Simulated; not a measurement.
Relaxation of C$_{2}$H$_{5}$SSi (9 atoms, charge 1, multiplicity 1), to a largest force component of 0.02 eV/Å in at most 50 steps.

Method: RHF/STO-3G.

```xyz
9
Properties=species:S:1:pos:R:3
C 0.029 0.135 -1.430
Si -0.202 -0.767 0.191
C 0.068 0.227 1.766
S 0.478 1.804 1.700
H -0.151 -0.508 -2.294
H -0.650 0.988 -1.506
H 1.044 0.530 -1.520
H -0.569 -2.166 0.351
H -0.046 -0.241 2.742
```

Q: Where does it end, and by what steps?

A: It converged. Limits of this set-up: minimal basis, the dipole of an ion depends on the origin. After 7 steps the energy has fallen by 0.196 eV; H8 moved furthest, 0.13 Å.

| step | energy less start (eV) | largest force component (eV/Å) | accepted |
| --- | --- | --- | --- |
| 0 | 0.0000 | 1.871 | yes |
| 1 | -0.1804 | 0.742 | yes |
| 2 | -0.1870 | 0.381 | yes |
| 3 | -0.1882 | 0.258 | yes |
| 4 | -0.1883 | 0.275 | yes |
| 5 | -0.1912 | 0.267 | yes |
| 6 | -0.1961 | 0.021 | yes |
| 7 | -0.1961 | 0.002 | yes |

```xyz
9
Properties=species:S:1:pos:R:3
C 0.023 0.114 -1.440
Si -0.176 -0.665 0.220
C 0.080 0.263 1.756
S 0.491 1.803 1.828
H -0.161 -0.601 -2.233
H -0.668 0.944 -1.547
H 1.029 0.509 -1.548
H -0.545 -2.047 0.306
H -0.071 -0.321 2.659
```

Whether the end is a true minimum wasn't checked by a vibrational analysis.

The run took 2.4 s on 1 thread of AMD EPYC 9R45 96-Core Processor (Zen 5) (shared host), peak memory 0.12 GiB.
